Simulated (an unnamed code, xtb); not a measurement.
PBE-D3(BJ) against CCSD(T) for BH2, multiplicity 2. Each level is taken at its own relaxed geometries (xtb for GFN1-xTB; the unnamed code for the rest; where no basis is named, def2-TZVP; correlated levels with the program's default frozen cores; DFT functionals carry a dispersion term only where D3 is named; B3LYP without a tag has the VWN-RPA local term).

The structure compared is the lowest at CCSD(T) among those that both levels reach and that pass the checks made (modes over 15 cm⁻¹, clear bonding, no singlet with degenerate open orbitals and, where defined, T1 under 0.022 for singlets or 0.03 for open shells and <S²> within 0.1 of the pure value). Its geometry at CCSD(T):

```xyz
3

B      0.0049     0.3405     0.0266
H     -1.0773    -0.1560     0.0025
H      1.0724    -0.1844    -0.0291
```
Charge 0, spin multiplicity 2.

```tsv
quantity	GFN1-xTB	BLYP/6-31G*	B3LYP/6-31G*	HF	PBE-D3(BJ)	B3LYP (VWN5)-D3(BJ)	CCSD(T)
mean B–H bond (Å)	1.191	1.200	1.193	1.184	[?]	1.187	1.191
highest mode (cm⁻¹)	2528	2709	2771	2825	[?]	2756	2764
harmonic zero-point energy (kcal/mol)	8.65	8.94	9.16	9.44	[?]	9.05	9.11
```

**Question.** Estimate the withheld PBE-D3(BJ) values from the levels shown.

**Answer.** 
- mean B–H bond (Å), PBE-D3(BJ): 1.198
- highest mode (cm⁻¹), PBE-D3(BJ): 2698
- harmonic zero-point energy (kcal/mol), PBE-D3(BJ): 8.82

PBE-D3(BJ) − CCSD(T): mean B–H bond (Å) +0.007; highest mode (cm⁻¹) -66; harmonic zero-point energy (kcal/mol) -0.29.

The ab initio and DFT runs are unrestricted. Only some starts were tried; other isomers or loose complexes may lie lower. Modes are matched by rank, not by symmetry. 

CCSD(T) is a level with limits of its own, so these are differences from it and not errors. Differences are taken before rounding.
Like structures have the same bonds, angles within 12° and torsions within 30°; open shells and d-metal species must also agree within 0.045 Å and 12 % in the top mode, and such a diatomic may not be both longer by over 0.015 Å and stiffer by over 3 % at one level, to screen out the grossest mismatches of electronic state.
GFN1-xTB: This xTB method has no spin polarisation; the multiplicity only sets the occupations.
Bonds are judged by distance (1.2 times the sum of covalent radii, 1.32 for bridging hydrogen, 1.5 where pieces are held stiffly; atoms across a flat four-ring of two O, N, S or halogen bridges, and doubly bridged s-block atoms, are not joined).
